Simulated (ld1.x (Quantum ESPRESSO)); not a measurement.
# Sb (Z = 51) PAW: all-electron and pseudo phase curves

* Element: antimony (Sb)
* Generator: ld1.x (Quantum ESPRESSO) 7.5
* Type: PAW
* Functional: PBEsol
* Relativity: scalar-relativistic
* Frozen core: [Ar] 3d10
* Valence charge: 23
* Reference configuration: 4s2 4p6 4d10 5s2 5p3
* Partial waves: 4s (bound): rcut 1.25, rcutus 1.60 bohr; 5s (bound): rcut 1.25, rcutus 1.60 bohr; 4p (bound): rcut 1.10, rcutus 1.15 bohr; 5p (bound): rcut 1.10, rcutus 1.15 bohr; 4d (bound): rcut 1.50, rcutus 1.75 bohr; 4d channel at -1.5 Ry: rcut 1.50, rcutus 1.75 bohr
* Local potential: all-electron potential smoothed inside 1.35 bohr (lloc = -1)
* Core correction: Bessel-smoothed model core, default radius (core density twice the valence density)
* Augmentation charge: PSQ, inside the norm-conserving radii

The phase is arctan(r·u′/u) with u = r·R(r), unwrapped; energies in Ry, scanned from -13 to 5 Ry. A pole is an energy at which the radial function vanishes at the test radius. The pseudo phase is shifted by a multiple of π to meet the all-electron one at the reference energy, and phase errors are pseudo minus all-electron; the curves can meet again beyond the range given. Levels narrower than the energy grid can be missing from the lists of poles.

Question: For each channel, where are the poles, and over which energies does the pseudopotential scatter like the atom?

Answer:

| channel | radius (bohr) | reference energy (Ry) | poles, all-electron | poles, pseudo | unbroken range about the reference energy with phases within 0.05 rad | phase error 1 Ry above the reference energy (rad) |
| --- | --- | --- | --- | --- | --- | --- |
| s | 1.89 | -0.95 | -10.87, 4.26 | -10.87, 4.36 | the whole range | +0.001 |
| p | 1.89 | -0.36 | -7.34 | -7.34 | below 4.6 | +0.003 |
| d | 1.89 | -2.46 | -2.01 | -2.01, 3.75 | below 1.1 | +0.000 |

The ghost test of this file was not conclusive. Its overlap operator is not positive definite in a basis up to 400 Ry (lowest eigenvalue p -12.18), so the file is unfit for use: the generalised eigenproblem breaks down once the basis is large enough, and its test numbers describe a broken file.

Phases in the p channel:

```tsv
E (Ry)	all-electron	pseudo
-13.00	1.410	1.410
-12.04	1.401	1.401
-11.08	1.391	1.391
-10.12	1.377	1.377
-9.16	1.355	1.355
-8.20	1.294	1.294
-7.24	-1.636	-1.636
-6.28	-1.761	-1.760
-5.32	-1.800	-1.800
-4.36	-1.837	-1.837
-3.40	-1.885	-1.885
-2.44	-1.955	-1.955
-1.48	-2.076	-2.075
-0.52	-2.333	-2.333
0.44	-3.007	-3.005
1.40	-3.934	-3.927
2.36	-4.341	-4.330
3.32	-4.511	-4.494
4.28	-4.603	-4.566
```

Run time: the run behind this took 2.1 s of wall time on one thread (processor not recorded).
